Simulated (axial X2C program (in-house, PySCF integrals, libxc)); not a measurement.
A run on SgS⁺ without results

A two-component calculation with an axial X2C code built on PySCF integrals.

Input and command:
```json
{"zs": [106, 16], "q": 1, "bas": ["dyall-acv3z", "dyall-av3z"], "r0": 2.22, "eom": "ea", "thr": -2.0, "nmax": 92, "grid": [1, 0.96, 1.045, 0.92, 1.09, 1.15]}
```
```bash
python soeom.py task.json out
```

Keys: zs atomic numbers; q charge; bas basis sets; r0 starting distance in Å; eom kind of EOM run; thr threshold in hartree for freezing inner shells (an s shell follows its p shell); nmax most natural virtual spinors; grid distances as factors.

Outcome:

The program refused: none of the low determinants of the reference species is a closed shell, which the EOM method needs.
